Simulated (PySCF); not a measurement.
Isomers of C8H8SSi, mass 164.012 u with the commonest isotopes. Method: PBE0/pcSseg-1 in PySCF (dipole) on a GFN2-xTB geometry, gas phase. One conformer each, none proved a minimum here; rigid rotors.

Problem. Order these by dipole moment, largest first.
A. `[CH:1]#[C:2][c:3]1[cH:4][cH:5][cH:6][cH:7][c:8]1[S:9][SiH3:10]` with C7–C8–S9–Si10 -98°
B. `[SH:1][c:2]1[cH:3][cH:4][cH:5][c:6]2[c:7]1[CH:8]=[CH:9][SiH2:10]2` with H–S1–C2–C3 0°
C. `[CH:1]1=[CH:2][SiH2:3][C:4]([c:5]2[cH:6][cH:7][cH:8][s:9]2)=[CH:10]1` with Si3–C4–C5–C6 0°
D. `[CH:1]#[C:2][SiH2:3][S:4][c:5]1[cH:6][cH:7][cH:8][cH:9][cH:10]1` with C2–Si3–S4–C5 63°, Si3–S4–C5–C6 -5°

Solution. A (1.83 D), D (1.67 D), B (1.15 D), C (0.47 D).

Problem. Order these by out-of-plane moment Σ m c² = (Ia + Ib − Ic)/2, largest first.
A. `[CH:1]1=[CH:2][SiH2:3][C:4]([c:5]2[cH:6][cH:7][cH:8][s:9]2)=[CH:10]1` with Si3–C4–C5–C6 0°
B. `[CH:1]#[C:2][SiH2:3][S:4][c:5]1[cH:6][cH:7][cH:8][cH:9][cH:10]1` with C2–Si3–S4–C5 63°, Si3–S4–C5–C6 -5°
C. `[CH:1]#[C:2][c:3]1[cH:4][cH:5][cH:6][cH:7][c:8]1[S:9][SiH3:10]` with C7–C8–S9–Si10 -98°

Solution. C (70.67 u·Å²), B (45.89 u·Å²), A (2.99 u·Å²).

Problem. Order these by rotational constant C, smallest first.
A. `[CH:1]1=[CH:2][SiH2:3][C:4]([c:5]2[cH:6][cH:7][cH:8][s:9]2)=[CH:10]1` with Si3–C4–C5–C6 0°
B. `[SH:1][c:2]1[cH:3][cH:4][cH:5][c:6]2[c:7]1[CH:8]=[CH:9][SiH2:10]2` with H–S1–C2–C3 0°
C. `[CH:1]#[C:2][c:3]1[cH:4][cH:5][cH:6][cH:7][c:8]1[S:9][SiH3:10]` with C7–C8–S9–Si10 -98°

Solution. A (512.1 MHz), B (564.1 MHz), C (621.6 MHz).

| SMILES | point group | Ia (u·Å²) | Ib (u·Å²) | Ic (u·Å²) | κ | μa (D) | μb (D) | μc (D) |
| --- | --- | --- | --- | --- | --- | --- | --- | --- |
| C1=C[SiH2]C(c2cccs2)=C1 | Cs | 200.45 | 792.33 | 986.81 | -0.87 | 0.10 | 0.46 | 0.00 |
| C#Cc1ccccc1S[SiH3] | C1 | 356.58 | 597.81 | 813.04 | -0.44 | 0.81 | 0.17 | 1.63 |
| Sc1cccc2c1C=C[SiH2]2 | Cs | 306.70 | 595.21 | 895.97 | -0.47 | 0.18 | 1.14 | 0.00 |
| C#C[SiH2]Sc1ccccc1 | C1 | 283.47 | 787.62 | 979.32 | -0.80 | 0.14 | 1.62 | 0.34 |

Timing: 4 timed runs behind this (PBE0/pcSseg-1 NMR shielding; inputs of 18 atoms) took 46 s to 2.5 min of wall time each, on one thread of various Arm Neoverse and Intel Xeon processors. The hosts were shared with other jobs.
